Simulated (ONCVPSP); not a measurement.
What one change does to a pseudopotential (polonium (Po), ONCV)

ONCVPSP 4.0.1 input, shortened (lines: element, Z, core and valence counts, functional; n l f; lmax; l rc ep ncon nbas qcut; lloc lpopt rc5 dvloc0; l nproj debl; icmod fcfact rcfact), PBE, scalar-relativistic:

```
  Po 84.00   10    5        4      upf
    1    0    2.00
    2    0    2.00
    2    1    6.00
    3    0    2.00
    3    1    6.00
    3    2   10.00
    4    0    2.00
    4    1    6.00
    4    2   10.00
    4    3   14.00
    5    0    2.00
    5    1    6.00
    5    2   10.00
    6    0    2.00
    6    1    4.00
    3
    0    1.30    0.00    3    6    8.40
    1    1.65    0.00    4    8   10.40
    2    1.90    0.00    4    8    7.20
    3    1.90    0.11    3    7    6.80
    4    5    0.85    0.00
    0    2    3.30
    1    2    2.40
    2    2    3.30
    3    3    1.70
    1    0.15    0.00
```

All-electron outer shells of the reference configuration (PBE, scalar-relativistic, ld1.x):

| shell | level (eV) | outermost node (bohr) | outermost maximum (bohr) |
| --- | --- | --- | --- |
| 4d | -458.93 | 0.18 | 0.38 |
| 4f | -173.13 | – | 0.34 |
| 5s | -171.91 | 0.43 | 0.76 |
| 5p | -106.19 | 0.47 | 0.83 |
| 5d | -33.23 | 0.50 | 0.99 |
| 6s | -16.91 | 0.96 | 1.79 |
| 6p | -5.62 | 1.11 | 2.30 |

Change: d: qcut 4.9.

Cutoffs: the cutoffs (Ha) at which the residual kinetic energy of the hardest occupied pseudo-wave falls to 1 and 0.1 mHa per electron; they do not see the model core or the augmentation charge, which bear on the density cutoff. Errors are all-electron minus pseudo energies relative to the spin-unpolarised reference configuration.

**Question.** What does the change do?

**Answer.** The potential gets harder (30 Ha and 36 Ha → 64 Ha and 81 Ha); both files keep a bound ghost (s); of the 4 tests that both files solve, the error grows in 2 and shrinks in 0 by more than 15 % and 0.3 meV (median size 8.9 → 9.9 meV).

```tsv
quantity	base	changed
cutoff, loose	30 Ha	64 Ha
cutoff, tight	36 Ha	81 Ha
loose cutoff by channel	s 30 Ha, p 20 Ha, d 22 Ha	s 30 Ha, p 20 Ha, d 64 Ha
bound ghosts	s	s
GHOST(+) flags under 300 eV	p at 225.8 eV, d at 262.5 eV	p at 225.8 eV
error for 5s2 5p6 5d10 6s2 6p3, meV [ΔE 9.21 eV]	-4.3	-4.5
error for 5s2 5p6 5d10 6s2 6p2, meV [ΔE 26.21 eV]	-13	-15
error for 5s2 5p6 5d10 6s2 6p1, meV [ΔE 51.71 eV]	-30	-38
error for 5s2 5p6 5d10 6s2 6p3.5, meV [ΔE 3.69 eV]	-1.7	-1.7
s: phases at 1.32 bohr within 0.05 rad from the reference energy up to (Ha; the scan ends near 5)	to the end of the scan	to the end of the scan
p: phases at 1.68 bohr within 0.05 rad from the reference energy up to (Ha; the scan ends near 5)	to the end of the scan	to the end of the scan
d: phases at 1.93 bohr within 0.05 rad from the reference energy up to (Ha; the scan ends near 5)	to the end of the scan	to the end of the scan
f: phases at 1.93 bohr within 0.05 rad from the reference energy up to (Ha; the scan ends near 5)	to the end of the scan	to the end of the scan
rms error of d²Exc/dni dnj with the model core, mHa	1.07	1.50
```

 A true bound ghost makes a file unfit for plane-wave use even where its test errors are small: the radial tests pick states by their node count and pass the ghost by.

The phases are scanned on a grid, which can step over a narrow ghost, so a range of agreement may be shorter than given.

Cost: of two timed runs behind this, the shorter took 5.5 s of wall time and the longer 5.6 s, on one thread (processor not recorded).
